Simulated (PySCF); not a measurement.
CuF, triplet, at the geometry of the source list (the multiplicity is a formal guess); B3LYP/def2-SVP (PySCF).

This input is right and runs as meant.

PySCF was given this input:
```python
from pyscf import gto, scf, dft

mol = gto.M(
    atom='''
Cu   -0.457400   -0.377200   -0.617900
F     0.457400    0.377200    0.617900
''',
    basis='def2-svp',
    charge=0,
    spin=2,
    verbose=4,
)

mf = dft.UKS(mol)
mf.xc = 'b3lyp'
mf.kernel()
mf.analyze()
```

It converges to -1739.99522 Eh.

Edit:
```diff
 mf = dft.UKS(mol)
-mf.xc = 'b3lyp'
+mf.xc = 'b3lp'
 mf.kernel()
```

Problem. Predict the outcome of the edited job.

Solution. The functional is misspelt as b3lp. The program stops before any SCF cycle: `KeyError: "LibXCFunctional: name 'B3LP' not found."`.

Edit:
```diff
     atom='''
-Cu   -0.457400   -0.377200   -0.617900
-F     0.457400    0.377200    0.617900
+Cu   -0.45740000   -0.37720000   -0.61790000
+Ff     0.45740000    0.37720000    0.61790000
 ''',
```

Problem. Predict the outcome of the edited job.

Solution. The element symbol of atom 2 was typed as Ff. The program stops before any SCF cycle: `RuntimeError: Unsupported atom symbol FF`.

Edit:
```diff
     atom='''
-Cu   -0.457400   -0.377200   -0.617900
-F     0.457400    0.377200    0.617900
+Cu   -0.45740000   -0.37720000   -0.61790000
+F     0.45740000    0.37720000    0.61790000
+F     0.45740000    0.37720000    0.61790000
 ''',
```

Problem. Predict the outcome of the edited job.

Solution. The line of atom 2 was pasted twice. The program stops before any SCF cycle: `RuntimeError: Electron number 47 and spin 2 are not consistent`.

Edit:
```diff
     atom='''
-Cu   -0.457400   -0.377200   -0.617900
-F     0.457400    0.377200    0.617900
+Cu   -0.45740000   -0.37720000   -0.61790000
+F    -0.04574000   -0.03772000   -0.06179000
 ''',
```

Problem. What happens when this is run?

Solution. Atom 2 was placed far too close to atom 1. The run ends without an error, but with the wrong result: -1735.60452 Eh against -1739.99522 Eh for the correct input (4.39 Eh). Signs: nuclear repulsion 179.21 Eh in place of 80.64 Eh.
